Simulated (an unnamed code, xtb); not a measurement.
**Group exchange: C3H6S + C2H4Si → C2H6SSi + C3H4**

Species: C3H6S ((methylthio)ethene) `C=CSC`, singlet; C2H4Si (ethynylsilane) `C#C[SiH3]`, singlet; C2H6SSi `C=CS[SiH3]`, singlet; C3H4 (propyne) `C#CC`, singlet. The partners trade CH3 for SiH3: S–CH3 and C–SiH3 bonds give way to S–SiH3 and C–CH3.

Shapes, held fixed at every level: PBE0-D4/def2-TZVP. Flexible molecules stand in one conformer, not always the lowest. Programs: unnamed code, xtb 6.7.1. The zero-point and thermal change to 298 K, harmonic and unscaled (PBE0-D4/def2-TZVP), is +1.1 kJ/mol.

| level | kind | ΔH(298 K) (kJ/mol) | less CCSD(T)/CBS estimate | core time (sum over the molecules) |
| --- | --- | --- | --- | --- |
| GFN0-xTB | semi-empirical | -99.8 | -57.6 | – |
| PBE-D4/def2-TZVPP | GGA | -47.9 | -5.7 | 19 s |
| r2SCAN-D4/def2-TZVPP | meta-GGA | -45.2 | -3.0 | 31 s |
| B3LYP-D4/def2-TZVPP | global hybrid | -44.5 | -2.3 | 31 s |
| r2SCAN0-D4/def2-TZVPP | global hybrid | -48.3 | -6.1 | 30 s |
| wB97X-V/def2-TZVPP | range-separated hybrid | -45.0 | -2.8 | 52 s |
| CCSD(T)/def2-SVP | coupled cluster or CI | -48.6 | -6.4 | 18 s |
| CCSD/def2-SVP | coupled cluster or CI | -49.8 | -7.6 | – |
| CCSD(T)/CBS estimate | coupled cluster or CI | -42.2 | 0.0 | 14 min |

The highest level, CCSD(T)/CBS estimate, gives ΔH(298 K) = -42.2 kJ/mol; the levels span -99.8 to -42.2. The column of differences is taken from that level and isn't an error. No measured value is set beside it here. The CBS estimate extrapolates MP2 from def2-TZVPP and def2-QZVPP and adds CCSD(T) − MP2 in the triple-zeta set, cores frozen. Core time is wall time times threads, on shared x86 and Arm servers, and rough.

Timing: the runs behind this, on 1 to 4 threads of various AMD EPYC, Arm Neoverse and Intel Xeon processors (where recorded). Among them: PBE0-D4/def2-TZVP vibrational analysis in the unnamed code (4 runs, 7 to 10 atoms), 21 s to 3.6 min each on 2 to 4 threads. The times give a sense of scale, and aren't a controlled comparison. Some hosts were shared with other jobs. The unnamed code was a development build.
